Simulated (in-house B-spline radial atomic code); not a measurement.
Np³²⁺: [Kr] 4d10 4f14 5s1

Method: Dirac-Kohn-Sham LDA VWN5, spherical fractional occupations, Fermi nucleus of rms radius 5.74355 fm. Calculated with an all-electron radial atomic-structure program (B-spline basis).

Z_r = [3n² - l(l+1)]/(2<r>); Z_e = n√(-2ε); the last column is Slater's effective charge. Values are occupation-weighted means over j. An effective charge above Z reflects the relativistic contraction of the inner shells.

| shell | electrons | ε (eV) | <r> (bohr) | Z_r | Z_e | Slater |
| --- | --- | --- | --- | --- | --- | --- |
| 1s | 2 | -119630 | 0.01345 | 111.52 | 93.77 | 92.70 |
| 2s | 2 | -23218 | 0.05563 | 107.86 | 82.62 | 88.85 |
| 2p | 6 | -19773 | 0.05183 | 96.46 | 76.24 | 88.85 |
| 3s | 2 | -6573.1 | 0.1447 | 93.29 | 65.94 | 81.75 |
| 3p | 6 | -5600.4 | 0.1481 | 84.42 | 60.87 | 81.75 |
| 3d | 10 | -4614.5 | 0.1361 | 77.16 | 55.25 | 71.85 |
| 4s | 2 | -2347.6 | 0.3118 | 76.97 | 52.54 | 65.25 |
| 4p | 6 | -2020.5 | 0.3325 | 69.17 | 48.74 | 65.25 |
| 4d | 10 | -1652.1 | 0.3442 | 61.01 | 44.08 | 53.85 |
| 4f | 14 | -1289.5 | 0.3329 | 54.06 | 38.94 | 42.45 |
| 5s | 1 | -1138.8 | 0.5956 | 62.96 | 45.74 | 37.80 |

The least bound orbital is 5s1/2 at -1139 eV, and it is also the most diffuse (<r> = 0.5956 bohr).

Spin-orbit splittings of the orbital energies (j = l + 1/2 above j = l - 1/2 when positive): 2p 4039 eV, 3p 936.5 eV, 3d 189.7 eV, 4p 252 eV, 4d 47.16 eV, 4f 12.88 eV.

For the 1s electron the small component carries 13 % of the norm, the zero-frequency Breit interaction raises the level by 528.8 eV, self-energy by 365.4 eV, and vacuum polarisation lowers it by 92.6 eV.

The calculation behind this took 1.7 s of wall time on one thread (processor not recorded).
